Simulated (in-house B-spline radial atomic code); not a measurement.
Response and correlation along the 78-electron series, closed shell [Xe] 4f14 5d10; the second-order energy is extrapolated in partial waves. Computed with an all-electron radial atomic-structure program (B-spline basis): relativistic RPA and second-order many-body perturbation theory on Dirac-Hartree-Fock.

```
  ion    Z  dipole polarisability (bohr³)  quadrupole polarisability (bohr⁵)  ratio of RPA to uncoupled dipole  second order correlation energy (Eh)  C6 of two such ions (Eh bohr⁶)
 Po6+   84                          2.202                             4.3205                           0.84062                               -5.5284                          9.7041
 At7+   85                         1.7923                             3.0381                           0.83513                                -5.537                          7.2854
 Rn8+   86                         1.4889                             2.2164                           0.83085                               -5.5469                          5.6085
 Fr9+   87                         1.2572                             1.6646                           0.82742                               -5.5579                          4.4065
Ra10+   88                         1.0758                             1.2799                           0.82463                               -5.5698                          3.5211
Ac11+   89                        0.93078                             1.0034                           0.82235                               -5.5824                          2.8542
Th12+   90                        0.81293                            0.79953                           0.82045                               -5.5957                          2.3421
Pa13+   91                        0.71577                            0.64605                           0.81887                               -5.6093                          1.9424
 U14+   92                              ?                                  ?                                 ?                                     ?                               ?
Np15+   93                              ?                                  ?                                 ?                                     ?                               ?
Pu16+   94                        0.50789                            0.36424                           0.81555                                -5.653                          1.1673
Am17+   95                        0.45781                            0.30636                            0.8148                               -5.6682                         0.99932
Cm18+   96                        0.41449                            0.25961                           0.81419                               -5.6836                         0.86072
Bk19+   97                              ?                                  ?                                 ?                                     ?                               ?
Cf20+   98                        0.34369                            0.19008                            0.8133                               -5.7159                         0.64887
Es21+   99                        0.31457                            0.16405                           0.81299                               -5.7323                         0.56745
Fm22+  100                        0.28879                            0.14231                           0.81277                                -5.749                         0.49838
Md23+  101                        0.26586                            0.12403                           0.81261                                -5.766                         0.43947
```

(1) Fill in the row of U14+.

(2) Fill in the row of Np15+.

(3) Fill in the row of Bk19+.

(4) How fast does the dipole polarisability fall along the series?

Answers

(1) dipole polarisability (bohr³): 0.63464; quadrupole polarisability (bohr⁵): 0.52833; ratio of RPA to uncoupled dipole: 0.81756; second order correlation energy (Eh): -5.6236; C6 of two such ions (Eh bohr⁶): 1.6261.

(2) dipole polarisability (bohr³): 0.5662; quadrupole polarisability (bohr⁵): 0.43666; ratio of RPA to uncoupled dipole: 0.81646; second order correlation energy (Eh): -5.6381; C6 of two such ions (Eh bohr⁶): 1.3726.

(3) dipole polarisability (bohr³): 0.37676; quadrupole polarisability (bohr⁵): 0.22147; ratio of RPA to uncoupled dipole: 0.81369; second order correlation energy (Eh): -5.6995; C6 of two such ions (Eh bohr⁶): 0.74544.

(4) From 2.202 to 0.2659 bohr³; a fit of its logarithm against log Z from Z = 84 to 101 has slope -11.17.

Run times: 18 timed runs behind this took 15 to 39 s of wall time each (median 27 s), on one thread (processor not recorded).
